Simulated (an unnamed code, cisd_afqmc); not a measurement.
System: SiNH₃, charge 0, singlet.
wB97X-D3(BJ)/def2-SVP geometry:
```
N
H 1 1.0146
Si 1 1.6491 2 133.44
H 1 1.4133 2 155.84 3 -180.00
H 4 0.9717 1 138.47 2 180.00
```
Charge 0, spin multiplicity 1.

Total energies in cc-pV(D+d)Z, 12 correlated electrons, 6 frozen orbitals. Open shells are spin-unrestricted; no spin-orbit coupling. Cores are frozen in correlated methods. No relativity. The Monte Carlo rows (phaseless AFQMC, CISD trial, step 0.005/hartree) carry one-sigma bars that omit the constraint's bias. Outlying blocks are dropped, and bars are widened where a walk drifts. Over all cases where full CI ran beside it in this data, AFQMC minus full CI had a median of +0.1 mEh and passed +0.4 mEh in a tenth of the cases.

| method | program | energy (Eh) | minus AFQMC/CISD (mEh) |
|---|---|---|---|
| HF | unnamed code | -344.99453 | 325.9 ± 0.4 |
| MP2 | unnamed code | -345.28250 | 37.9 ± 0.4 |
| CCSD | unnamed code | -345.30594 | 14.5 ± 0.4 |
| CCSD(T) | unnamed code | -345.31824 | 2.2 ± 0.4 |
| AFQMC/CISD | cisd_afqmc | -345.3204 ± 0.0004 | 0.0 |

The unnamed code is an electronic-structure program.
